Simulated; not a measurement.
All-electron atom: Es5+ in [Rn] 5f8. Calculated with a radial shooting solver on a logarithmic mesh with Libxc functionals: Dirac Kohn-Sham, relativistic LDA (MacDonald-Vosko exchange, VWN5 correlation), spin-unpolarised, spherical densities, finite nucleus; open shells fill j = l - 1/2 first; Fermi nuclear charge, rms radius 5.85 fm (estimated from 0.836 A^(1/3) + 0.57 fm).

Normalised radial functions P(r) = r R(r) (large component), r in bohr:

r	6s1/2	5f5/2	6d5/2
0.000589	0.0653	0.0000	0.0000
0.0006803	0.0715	0.0000	0.0000
0.0007919	0.0784	0.0000	0.0000
0.0009219	0.0857	0.0000	0.0000
0.001073	0.0935	0.0000	0.0000
0.00124	0.1011	0.0000	0.0000
0.001443	0.1094	0.0000	0.0000
0.00168	0.1178	0.0000	0.0000
0.001956	0.1260	0.0000	0.0001
0.002259	0.1335	0.0000	0.0001
0.002629	0.1407	0.0000	0.0001
0.003061	0.1468	0.0000	0.0002
0.003535	0.1510	0.0000	0.0003
0.004115	0.1533	0.0000	0.0004
0.004791	0.1524	0.0000	0.0007
0.005577	0.1477	0.0000	0.0010
0.006441	0.1388	0.0001	0.0015
0.007499	0.1238	0.0001	0.0022
0.00873	0.1022	0.0002	0.0034
0.01016	0.0734	0.0003	0.0050
0.01174	0.0392	0.0005	0.0072
0.01366	-0.0036	0.0008	0.0106
0.01591	-0.0520	0.0014	0.0153
0.01852	-0.1031	0.0023	0.0219
0.02139	-0.1501	0.0037	0.0304
0.0249	-0.1924	0.0060	0.0423
0.02898	-0.2198	0.0098	0.0578
0.03347	-0.2247	0.0154	0.0760
0.03897	-0.2005	0.0245	0.0990
0.04536	-0.1417	0.0383	0.1250
0.05281	-0.0496	0.0588	0.1520
0.06099	0.0598	0.0863	0.1752
0.071	0.1796	0.1264	0.1922
0.08266	0.2758	0.1797	0.1948
0.09623	0.3158	0.2470	0.1759
0.1111	0.2777	0.3221	0.1331
0.1294	0.1494	0.4083	0.0602
0.1506	-0.0480	0.4910	-0.0353
0.1739	-0.2494	0.5520	-0.1331
0.2025	-0.4032	0.5791	-0.2217
0.2357	-0.4240	0.5480	-0.2682
0.2744	-0.2759	0.4434	-0.2494
0.3169	-0.0058	0.2716	-0.1629
0.369	0.3243	0.0229	-0.0108
0.4295	0.5688	-0.2699	0.1692
0.5001	0.6094	-0.5675	0.3262
0.5775	0.4168	-0.8131	0.4058
0.6723	0.0178	-0.9968	0.3827
0.7827	-0.4559	-1.0808	0.2435
0.9112	-0.8553	-1.0644	0.0140
1.052	-1.0673	-0.9724	-0.2434
1.225	-1.0850	-0.8219	-0.5039
1.426	-0.9312	-0.6463	-0.7048
1.647	-0.7011	-0.4809	-0.8096
1.917	-0.4499	-0.3255	-0.8176
2.232	-0.2471	-0.2011	-0.7298
2.599	-0.1144	-0.1115	-0.5760
3.001	-0.0463	-0.0568	-0.4082
3.494	-0.0144	-0.0241	-0.2469
4.067	-0.0035	-0.0086	-0.1274
4.735	-0.0006	-0.0025	-0.0549
5.468	-0.0001	-0.0006	-0.0204
6.366	0.0000	-0.0001	-0.0057

6s1/2: eigenvalue -118.23 eV, 5 radial nodes at r = 0.0135, 0.0565, 0.146, 0.318, 0.676 bohr, <r> = 1.24 bohr, 90 % of the charge inside 1.74 bohr. 5f5/2: eigenvalue -68.854 eV, 1 radial node at r = 0.374 bohr, <r> = 1.01 bohr, 90 % of the charge inside 1.56 bohr. 6d5/2 (empty): eigenvalue -47.117 eV, 3 radial nodes at r = 0.143, 0.372, 0.919 bohr, <r> = 2.01 bohr, 90 % of the charge inside 2.89 bohr.

The calculation behind this took 0.22 s of wall time on one thread (processor not recorded).
